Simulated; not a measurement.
The gradient vanishes at this geometry of AlF2Cl.

```xyz
4

Al     0.0503     0.0872     0.0000
F      1.6997     0.1009     0.0000
F     -0.7624     1.5224     0.0000
Cl    -0.9876    -1.7105     0.0000
```
Charge 0, spin multiplicity 1.

Question: Minimum or saddle, according to PBE/def2-TZVP, restricted?

Answer: Minimum. Modes (cm⁻¹): 178, 225, 253, 492, 798, 911.
